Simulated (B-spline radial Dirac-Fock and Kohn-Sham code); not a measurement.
## Binding energies of Pa⁵⁰⁺

System: the Pa⁵⁰⁺ ion, configuration [Kr] 4d5; nuclear rms radius 5.6995 fm (A = 231).

Method: ΔSCF Dirac-Fock with Breit, self-energy and vacuum polarisation, finite nucleus, configuration average. Computed with a radial atomic solver. Correlation and solid-state effects are left out. Energies are counted from the vacuum level.

All terms are in eV, carry their sign (relaxation lowers the binding energy) and add up to the binding energy; ⟨r⟩ is the mean radius of the orbital in the initial state.

```tsv
subshell	−ε (Koopmans)	relaxation	Gaunt	retardation	self-energy	vacuum polarisation	binding energy	⟨r⟩ (bohr)
K (1s)	115943.6	-69.30	-514.22	49.98	-326.54	80.28	115163.8	0.014
L1 (2s)	23806.8	-29.00	-63.58	5.05	-53.01	12.53	23678.7	0.057
L2 (2p1/2)	23013.2	-34.44	-105.70	10.21	-4.35	1.40	22880.3	0.047
L3 (2p3/2)	19381.4	-28.92	-68.01	15.89	-4.84	-0.38	19295.1	0.057
M1 (3s)	7886.2	-7.93	-13.71	1.15	-12.75	2.99	7855.9	0.148
M2 (3p1/2)	7533.0	-8.99	-22.23	1.85	-1.38	0.37	7502.6	0.139
M3 (3p3/2)	6668.4	-7.30	-14.18	3.43	-1.34	-0.12	6648.9	0.156
M4 (3d3/2)	6118.9	-9.61	-10.18	0.97	0.80	-0.13	6100.7	0.135
M5 (3d5/2)	5943.1	-8.92	-7.36	1.06	0.35	-0.12	5928.1	0.140
N1 (4s)	3579.3	-1.27	-4.42	0.45	-4.05	0.95	3571.0	0.302
N2 (4p1/2)	3414.2	-1.41	-6.92	0.64	-0.43	0.12	3406.3	0.297
N3 (4p3/2)	3137.8	-1.13	-4.42	1.17	-0.43	-0.04	3132.9	0.323
N4,5 (4d)	2864.2	-1.24	-2.50	0.43	0.15	-0.04	2861.0	0.318
```

For the deepest level, K (1s), the Breit terms make up -0.403 % of the binding energy, QED -0.214 % and orbital relaxation -0.060 %.

Spin-orbit splittings: 2p 3585.2 eV, 3p 853.8 eV, 3d 172.6 eV, 4p 273.3 eV.

Going to the tabulated ground configuration of the next ion removes an electron from N4,5 (4d), computed at 2861.0 eV. NIST lists 2837 ± 4 eV as the ionisation energy of this species (theoretical), -23.98 eV from the computed value. Where a p, d or f shell is open in either ion the computed value averages over both j values and all terms, while the table refers to the lowest levels; that difference holds spin-orbit splitting (largest in heavy or highly charged ions), term energies where several electrons share open shells, and correlation, and it can reach 10 % or more.
